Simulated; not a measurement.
All-electron atom: Fm XVII in [Hg] 5f4. Method: Dirac Kohn-Sham, PBE, spin-unpolarised, spherical densities, point nucleus; open shells are shared between the two j in proportion to 2j + 1; speed of light set to 411.108 atomic units (3 times the physical value, a model run); computed with a radial shooting solver on a logarithmic mesh with Libxc functionals.

Radial electron density D(r) = 4 pi r^2 rho(r):

r (bohr),D(r) (e/bohr)
0.00134,14.40
0.001547,18.27
0.001787,23.02
0.002048,28.45
0.002365,35.31
0.002731,43.40
0.003129,52.20
0.003613,62.67
0.004173,74.15
0.004781,85.59
0.005521,97.81
0.006326,108.8
0.007306,119.0
0.008437,126.8
0.009666,131.3
0.01116,132.7
0.01289,130.9
0.01477,127.5
0.01706,124.0
0.0197,123.4
0.02257,127.7
0.02607,138.6
0.02986,153.8
0.03449,171.5
0.03983,185.3
0.04563,190.2
0.0527,185.3
0.06086,174.0
0.06973,165.2
0.08053,165.2
0.09226,174.7
0.1066,186.1
0.1231,185.8
0.141,169.5
0.1628,144.3
0.188,128.7
0.2154,131.2
0.2488,142.1
0.2873,140.6
0.3292,118.4
0.3802,83.68
0.4356,58.42
0.503,48.80
0.5809,49.26
0.6656,47.25
0.7686,37.91
0.8877,25.24
1.017,15.14
1.175,8.145
1.356,4.044
1.554,1.815
1.795,0.6095
2.056,0.1592
2.375,0.02565
2.743,0.002549
3.142,0.0001739

D(r) has 5 maxima, at r = 0.0110, 0.0456, 0.115, 0.265, 0.595 bohr, and minima at 0.0188, 0.0749, 0.197, 0.524 bohr, inside which lie 1.91, 11.36, 31.15, 62.56 electrons.

The calculation behind this took 0.18 s (wall time) on one thread of Arm Neoverse V2. The host was shared with other jobs.
